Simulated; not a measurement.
Values are calculated unless marked as measured or tabulated.
Species: Mt0.8+. Configuration: [Rn] 5f14 6d(up 5, down 1.2) 7s2 (fractional occupations, a model configuration).

Code: a radial shooting solver on a logarithmic mesh with Libxc functionals. Model: scalar-relativistic Kohn-Sham, SCAN, spin-polarised, spherical densities, finite nucleus; meta-GGA in the generalised Kohn-Sham scheme; Fermi nuclear charge, rms radius 6.02 fm (estimated from 0.836 A^(1/3) + 0.57 fm).

Energy parts (eV):
total: -1186297.60
kinetic: 1534518.89
electron-nucleus: -3128864.63
Hartree: 425696.16
exchange-correlation: -17648.02

Orbitals (lengths in bohr, moments of r in powers of bohr; <r^-3> diverges for s and p1/2; r(max) is where P^2 peaks):
| orbital | occ. | eigenvalue (eV) | <r^-3> | r(max) | <r> |
|---|---|---|---|---|---|
| 1s up | 1 | -178650.7 | - | 0.005667 | 0.01033 |
| 1s down | 1 | -178650.7 | - | 0.005667 | 0.01033 |
| 2s up | 1 | -35931.25 | - | 0.03616 | 0.04333 |
| 2s down | 1 | -35931.17 | - | 0.03616 | 0.04333 |
| 2p up | 3 | -27515.94 | 101900 | 0.03304 | 0.04306 |
| 2p down | 3 | -27515.85 | 101900 | 0.03304 | 0.04306 |
| 3s up | 1 | -9575.682 | - | 0.1042 | 0.1128 |
| 3s down | 1 | -9575.646 | - | 0.1042 | 0.1128 |
| 3p up | 3 | -7315.669 | 26520 | 0.1118 | 0.1216 |
| 3p down | 3 | -7315.623 | 26520 | 0.1118 | 0.1216 |
| 3d up | 5 | -5857.440 | 2418 | 0.09259 | 0.1120 |
| 3d down | 5 | -5857.361 | 2418 | 0.09259 | 0.1120 |
| 4s up | 1 | -2702.600 | - | 0.2311 | 0.2409 |
| 4s down | 1 | -2702.469 | - | 0.2311 | 0.2409 |
| 4p up | 3 | -1969.268 | 7606 | 0.2561 | 0.2680 |
| 4p down | 3 | -1969.174 | 7606 | 0.2561 | 0.2680 |
| 4d up | 5 | -1411.428 | 652.3 | 0.2588 | 0.2769 |
| 4d down | 5 | -1411.312 | 652.3 | 0.2588 | 0.2769 |
| 4f up | 7 | -882.8701 | 152.4 | 0.2191 | 0.2640 |
| 4f down | 7 | -882.7472 | 152.4 | 0.2191 | 0.2640 |
| 5s up | 1 | -683.5151 | - | 0.4628 | 0.4795 |
| 5s down | 1 | -683.1405 | - | 0.4628 | 0.4796 |
| 5p up | 3 | -442.8644 | 2104 | 0.5269 | 0.5503 |
| 5p down | 3 | -442.6120 | 2101 | 0.5271 | 0.5504 |
| 5d up | 5 | -242.2408 | 158.5 | 0.5800 | 0.6238 |
| 5d down | 5 | -242.0235 | 158.5 | 0.5803 | 0.6235 |
| 6s up | 1 | -119.8092 | - | 0.9354 | 1.005 |
| 6s down | 1 | -118.5797 | - | 0.9343 | 1.003 |
| 6p up | 3 | -59.4518 | 371.7 | 1.137 | 1.263 |
| 5f up | 7 | -58.5688 | 25.31 | 0.6528 | 0.7761 |
| 5f down | 7 | -58.0341 | 25.51 | 0.6523 | 0.7722 |
| 6p down | 3 | -57.8471 | 372.8 | 1.134 | 1.265 |
| 7s up | 1 | -15.4008 | - | 2.229 | 2.539 |
| 6d up | 5 | -14.3100 | 14.77 | 1.516 | 1.876 |
| 7s down | 1 | -14.1843 | - | 2.217 | 2.560 |
| 6d down | 1.2 | -12.5147 | 14.69 | 1.508 | 1.895 |

The highest occupied level is 6d down at -12.515 eV. Summed over all electrons, <r^2> = 72.76 bohr^2, which gives a Langevin (diamagnetic) susceptibility term of -57.6 x 10^-6 cm^3/mol.

Time and hardware: the calculation behind this took 0.36 s of wall time on one thread (processor not recorded).
